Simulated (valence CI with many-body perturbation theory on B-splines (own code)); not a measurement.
## At3+: one-electron terms

Computed by valence CI with perturbative core correlation (CI+MBPT): four valence electrons over a frozen Dirac-Fock core [Xe] 4f14 5d10, a basis of 11 s, 11 p, 9 d, 7 f, 5 g, 2 h, 1 i functions for each j, with the one-electron correlation potential Σ1, the two-electron term Σ2, the three-electron term Σ3, Breit, model QED; selected CI, second order for the rest, scaled by the run's own slope (own B-spline code, finite nucleus).

No measured levels were compared; by estimate levels hold to about 250 cm⁻¹ or 0.2 % of their energy and the worst to 1 %, as in measured heavy ions of charge 2 to 7; those with d or f electrons hold less well. Core correlation moves these levels by up to 15000 cm⁻¹, and in measured spectra 5 to 20 % of such shifts remained as error; rates that hang on mixing are uncertain with them. Among the levels kept, up to 280 cm⁻¹ of a level comes from second order outside the variational space, and about a tenth of that is noise between levels of different J, which matters for small intervals. The list stops below the first excitations out of the core.

These are the spectroscopic orbitals of the CI (the correlating ones are not listed), shaped by the core and the other valence electrons. h is the expectation value of the core's Dirac-Fock operator, without the valence repulsion; Σ1 is computed up to l = 3 at one energy for each symmetry, that of its lowest orbital but kept below the first core excitation, so for empty shells it is not the orbital's own correlation shift; Breit and QED include the response of the core.

```tsv
Orbital	h (hartree)	Σ1 (cm⁻¹)	Breit (cm⁻¹)	QED (cm⁻¹)	⟨r⟩ (bohr)
6s1/2	-3.1048	-16158	411	548	1.892
7s1/2	-1.5684	-2972	106	131	4.000
8s1/2	-0.94881	-1102	42.8	53.2	6.880
9s1/2	-0.63854	-550	22.4	27.6	10.47
6p1/2	-2.6037	-13050	587	30.7	2.154
7p1/2	-1.3571	-2411	144	6.7	4.587
8p1/2	-0.84705	-998	64.7	3.0	7.678
9p1/2	-0.58124	-523	35.5	1.6	11.49
6p3/2	-2.4072	-10721	231	49.3	2.360
7p3/2	-1.2839	-2182	62.1	12.7	4.870
8p3/2	-0.81102	-925	33.7	5.9	8.037
9p3/2	-0.56099	-492	18.8	3.3	11.91
6d3/2	-1.7101	-3729	53.8	-10.7	3.298
7d3/2	-0.99122	-1200	21.9	-4.2	6.276
8d3/2	-0.65755	-585	11.6	-2.2	9.922
6d5/2	-1.6822	-3446	14.9	-4.6	3.367
7d5/2	-0.97925	-1133	6.4	-1.8	6.361
8d5/2	-0.65114	-557	3.8	-1.0	10.03
5f5/2	-1.6029	-5146	-60.8	-7.8	3.122
6f5/2	-0.98005	-2083	-32.2	-5.0	6.228
5f7/2	-1.602	-4933	-74.6	-6.4	3.126
6f7/2	-0.97773	-1969	-40.6	-4.0	6.242
5g7/2	-0.80741		-0.1	0.0	6.796
5g9/2	-0.80757		-0.1	0.0	6.794
```

Among the shells of the start configuration 6s2 6p2, Σ1 is largest in size for 6s1/2, where it is 2.4 % of h.

Lowest root of each symmetry, sizes in configuration state functions:

```
J  Parity  Roots  Reference  Variational  Second order  Change by selected CI (cm⁻¹)  Change by second order (cm⁻¹)
0    even      6         23        19602        400201                         -6916                            -22
1    even     11         43        39998       1421672                         -6342                            -41
2    even     13         50        39994       2536287                         -6853                            -90
3    even      9         30        40000       2852727                        -10742                           -153
4    even      5         15        39991       2376490                        -11181                           -102
5    even      2          4        33043       1401041                        -11775                            -71
0     odd      5         15        18964        378439                         -9714                            -27
1     odd     12         40        39994       1418021                         -8626                            -46
2     odd     12         46        39994       2082822                         -5550                            -63
3     odd      6         36        39996       2198501                         -8391                            -78
4     odd      2         22        27303       1605556                         -9690                            -72
5     odd      1         10        13138       1112637                         -9905                            -51
```

Cost: the calculation behind this needed 8.3 min on one thread of Intel Xeon at 2.3 GHz. The host was shared with other jobs.
